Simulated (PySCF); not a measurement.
## The Th–H bond energy of ThH₄

All numbers come from PBE0 in PySCF with Th Stuttgart RSC 1997 with ECP60, H def2-TZVP; scalar-relativistic core potentials, no spin–orbit coupling; density-fitted integrals.

Each entry is the lowest minimum that a search over a few typed start shapes (and spin states, where more than one is plausible) found, or that minimum re-optimised at the stated level; isomers with ligand–ligand bonds, or fragments after loss of a ligand pair, can lie lower.

Total energies (Eh), which compare only within these settings: H atom -0.50106.

```json
{"species": "ThH₃", "2S+1": "2", "group": "C3v", "E (Eh)": "-409.29653", "ZPE (kJ/mol)": "35.7"}
{"species": "ThH₄", "2S+1": "1", "group": "Td", "E (Eh)": "-409.91846", "ZPE (kJ/mol)": "51.8"}
```

What are De and D0 for ThH₄ → ThH₃ + H?

De = [(-409.29653) + (-0.50106) − (-409.91846)] × 2625.5 = 317 kJ/mol. The zero-point energy changes by -16.2 kJ/mol, so D0 = 301 kJ/mol.

Atoms and open shells are unrestricted, without spin–orbit or basis-set superposition corrections.

One determinant describes each species, so states of open d or f shells may be missed.

Spin–orbit coupling can matter for elements this heavy.

Cost: of two timed runs behind this (inputs of 4 to 5 atoms), the shorter needed 25 s of wall time and the longer 33 s, on 4 to 8 threads of Arm Neoverse V1 (where recorded). Some hosts were shared, so the times are rough.
